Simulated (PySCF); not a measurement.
**Complete the spectrum of C6H5NO2**

C6H5NO2.
Numbering: `[N:1]#[C:2][CH:3]1[C:4](=[O:5])[CH2:6][CH2:7][C:8]1=[O:9]` (hydrogens: H10 on C3; H11, H12 on C6; H13, H14 on C7)

The calculation used TDDFT PBE0/def2-SVPD, vertical, gas phase, core orbitals frozen in the response (PySCF 2.14.0, density-fitted response routines). One conformer (not necessarily the lowest) at the GFN2-xTB geometry, without solvent, vibrations or thermal averaging.

Lowest singlets, with some entries withheld (?).

```
state  ν̃ (cm⁻¹)       f  main configurations (H = HOMO, L = LUMO)
   S1      31290  0.0011                                 H→L (91%)
   S2      35540  0.0029                  H-1→L (49%), H→L+1 (47%)
   S3      43530  0.0026                  H→L+1 (51%), H-1→L (49%)
   S4          ?   0.017                   H-1→L+1 (84%), H→L (8%)
   S5          ?  0.0058     H-2→L (56%), H→L+2 (25%), H-3→L (11%)
   S6          ?  0.0059     H-2→L (41%), H→L+2 (33%), H-3→L (16%)
```

Q: What stands in place of each question mark?

A: 
- S4: ν̃ = 47810 cm⁻¹
- S5: ν̃ = 54830 cm⁻¹
- S6: ν̃ = 54850 cm⁻¹

Q: What is the mean static polarisability from the same response equations?

A: 73.4 au (10.88 Å³), with principal values 64.6, 77.5 and 78.2 au.

Q: How far apart are S5 and S6, in eV and cm⁻¹?

A: 6.801 − 6.798 = 0.003 eV, or about 30 cm⁻¹.

Q: Where do the lowest triplets lie (Tamm–Dancoff)?

A: T1 3.42 eV, H→L (85%), H-1→L+1 (12%); T2 3.80 eV, H→L+1 (50%), H-1→L (46%). E(S1) − E(T1) = +0.46 eV.

Time: 86 s of wall time; peak memory 0.92 GiB. Hardware: one thread of an Intel Xeon at 2.50 GHz, shared host.
